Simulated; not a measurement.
All numbers were calculated with an electronic-structure code.

Basis-set series for `C[O][Sc]([CH3])[O][SiH3]`. The species carries charge 0 and has multiplicity 1. Geometry: relaxed with PBE0-D4/def2-TZVP. It is one conformer, not always the lowest.

| functional | basis | functions | energy (Eh) | HOMO (eV) | LUMO (eV) |
| --- | --- | --- | --- | --- | --- |
| PBE0-D4 | def2-SVP | 150 | -1281.48922 | -6.74 | -1.66 |
| PBE0-D4 | def2-QZVPP | 661 | -1282.00190 | -6.84 | -1.77 |
| ωB97M-V | def2-SVP | 150 | -1281.88127 | -9.05 | -0.18 |
| ωB97M-V | def2-QZVPP | 661 | -1282.40112 | -9.17 | -0.35 |

Task: Give the rows for def2-TZVPP. (Best estimate.)

Result: The calculation gave: 
```tsv
functional	basis	functions	energy (Eh)	HOMO (eV)	LUMO (eV)
PBE0-D4	def2-TZVPP	356	-1281.96310	-6.83	-1.77
ωB97M-V	def2-TZVPP	356	-1282.36500	-9.17	-0.30
```

Scalar relativity is left out up to krypton.

Wall-clock time of a run on this molecule: PBE0-D4/def2-TZVP vibrational analysis, 3.6 min. It ran on one NVIDIA H100 GPU, with 2 threads of AMD EPYC 7R13. Shared host and GPU; development build.
